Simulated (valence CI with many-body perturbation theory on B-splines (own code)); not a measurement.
**Basis-set convergence for Mt VI**

Computed by relativistic CI+MBPT: four valence electrons over a frozen Dirac-Fock core [Rn] 5f14, a basis of 7 s, 7 p, 8 d, 6 f, 4 g, 1 h functions for each j, with the one-electron correlation potential Σ1 (screened to all orders), the two-electron term Σ2, the three-electron term Σ3, Breit, model QED; selected single and double excitations, second order for the rest, scaled by the run's own slope (own B-spline code, finite nucleus).

No measured spectrum was set against this ion. As an estimate, terms of the open shell hold to 2 to 4 % of their energy, and close levels can change places; different configurations can be misplaced against each other by 1,000 to 8,000 cm⁻¹. Only levels of the ground parity were solved; by the run's estimate the other parity begins above the list, which can be wrong where configurations are misplaced. The start configuration was taken from a lighter ion of the sequence.

The reference run has the lowest level (6d3/2^4) J=0 and an ionisation energy of 67.1090 eV. Its largest variational space holds 20000 state functions.

Levels are named by their leading jj configuration (3d3/2^4 stands for four electrons in 3d with j = 3/2), which in mixed levels can hold well under half, so a name can repeat and another be missing. Letters in brackets count levels of one name in rising energy.

Changed runs:
A. basis 6 s, 6 p, 5 d, 5 f, 1 g
B. basis 5 s, 5 p, 4 d, 4 f

Excitation energies of the reference run in cm⁻¹, and shifts in cm⁻¹:

```
                    Level  Reference        A        B
      (6d3/2^3 6d5/2) J=1      16124     -160     -285
      (6d3/2^3 6d5/2) J=2      24658     -138     -7.8
      (6d3/2^3 6d5/2) J=4      27080      +44     +654
      (6d3/2^3 6d5/2) J=3      28528      -66     +309
    (6d3/2^2 6d5/2^2) J=0      39775     -170     -261
(6d3/2^2 6d5/2^2) J=2 [a]      41600      -71     +393
(6d3/2^2 6d5/2^2) J=4 [a]      42849     -100     +368
(6d3/2^2 6d5/2^2) J=3 [a]      44191      -82     +530
    (6d3/2^2 6d5/2^2) J=1      44358     -198     -152
         (6d3/2^3 7s) J=2      48408     -153     +128
    (6d3/2^2 6d5/2^2) J=5      48420      +22    +1052
         (6d3/2^3 7s) J=1      50665     -236     -205
   Ionisation energy (eV)    67.1090  -0.0652  -0.1181
```

Timing: 3 timed runs behind this needed 74 s to 2.1 min of wall time each, on one thread of Arm Neoverse V1. The hosts were shared with other jobs, which can slow a run.
